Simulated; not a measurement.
All-electron atom: Ac49+ in [Kr] 4d4. Method: Dirac Kohn-Sham, relativistic LDA (MacDonald-Vosko exchange, VWN5 correlation), spin-unpolarised, spherical densities, finite nucleus; open shells fill j = l - 1/2 first; Fermi nuclear charge, rms radius 5.6697 fm; computed with a radial shooting solver on a logarithmic mesh with Libxc functionals. Some entries of the table are withheld. Estimate them.

orbital,occ.,eigenvalue (eV),<1/r> (bohr^-1),<r> (bohr)
1s1/2,2,-108398.4,114.9,0.01441
2s1/2,2,-22018.49,28.88,0.05971
2p1/2,2,-21325.75,28.84,0.04854
2p3/2,4,-18123.86,21.87,0.05828
3s1/2,2,-7266.834,10.68,0.1537
3p1/2,2,-6955.533,10.59,0.1444
3p3/2,4,-6204.384,8.758,0.1612
3d3/2,4,-5709.765,8.646,(1)
3d5/2,6,-5552.639,8.263,(2)
4s1/2,2,-3325.108,5.037,0.3114
4p1/2,2,-3186.606,4.959,0.3066
4p3/2,4,-2943.454,4.327,0.3320
4d3/2,4,-2727.499,(3),0.3188
4d5/2,0,-2676.941,(4),0.3258
5s1/2,0,-1893.039,2.868,0.5350
5p1/2,0,-1826.231,2.822,0.5356
5p3/2,0,-1720.826,2.548,0.5686

Answer. 
(1) 3d3/2 <r> (bohr): 0.1390
(2) 3d5/2 <r> (bohr): 0.1440
(3) 4d3/2 <1/r> (bohr^-1): 4.209
(4) 4d5/2 <1/r> (bohr^-1): 4.077

The calculation behind this took 0.09 s on one thread (processor not recorded).
